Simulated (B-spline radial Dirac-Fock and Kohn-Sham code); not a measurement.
The Pd-like isoelectronic sequence (46 electrons), Z = 74 to 87

These are calculated numbers from an atomic code on a B-spline grid; the model is ΔSCF Dirac-Fock with Breit, self-energy and vacuum polarisation, finite nucleus, configuration average. Binding energies in eV, tabulated ground configurations ([Kr] 4d10 throughout). Correlation energy is missing from these numbers.

| ion | 2s | 3s | 3d5/2 | 4p3/2 | outermost level | NIST ionisation energy |
| --- | --- | --- | --- | --- | --- | --- |
| W²⁸⁺ | 13111.8 | 3833.6 | 2815.1 | 1323.3 | 1128.2 (4d5/2) | 1132.2 ± 1.4 |
| Re²⁹⁺ | 13599.5 | 4005.4 | 2948.0 | 1395.0 | 1194.1 (4d5/2) | 1194 ± 4 |
| Os³⁰⁺ | 14099.0 | 4181.6 | 3084.0 | 1468.5 | 1261.7 (4d5/2) | 1262 ± 4 |
| Ir³¹⁺ | 14610.7 | 4362.4 | 3223.0 | 1543.9 | 1331.0 (4d5/2) | 1331 ± 4 |
| Pt³²⁺ | 15134.6 | 4547.7 | 3365.0 | 1621.1 | 1402.1 (4d5/2) | 1402 ± 4 |
| Au³³⁺ | 15671.0 | 4737.8 | 3510.0 | 1700.1 | 1474.8 (4d5/2) | 1475 ± 5 |
| Hg³⁴⁺ | 16220.2 | 4932.6 | 3658.0 | 1780.9 | 1549.3 (4d5/2) | 1549 ± 5 |
| Tl³⁵⁺ | ? | ? | ? | ? | ? | ? |
| Pb³⁶⁺ | 17358.0 | 5336.8 | 3962.9 | 1948.1 | 1703.5 (4d5/2) | 1704 ± 5 |
| Bi³⁷⁺ | 17947.1 | 5546.4 | 4119.9 | 2034.4 | 1783.2 (4d5/2) | 1784 ± 4 |
| Po³⁸⁺ | 18550.0 | 5761.0 | 4279.9 | 2122.6 | 1864.7 (4d5/2) | 1865 ± 4 |
| At³⁹⁺ | 19167.4 | 5980.8 | 4442.8 | 2212.7 | 1947.8 (4d5/2) | 1948 ± 4 |
| Rn⁴⁰⁺ | 19798.6 | 6205.7 | 4608.8 | 2304.6 | 2032.7 (4d5/2) | 2033 ± 4 |
| Fr⁴¹⁺ | 20445.3 | 6436.1 | 4777.7 | 2398.4 | 2119.3 (4d5/2) | 2119 ± 4 |

Q: Fill in the row of Tl³⁵⁺.

A: 2s 16782.4, 3s 5132.3, 3d5/2 3808.9, 4p3/2 1863.6, outermost 1625.6 (4d5/2), NIST 1625 ± 5 eV.

NIST's values are for the lowest levels; a dash marks a value that is missing or belongs to another shell. Their kind here: semi-empirical, theoretical.
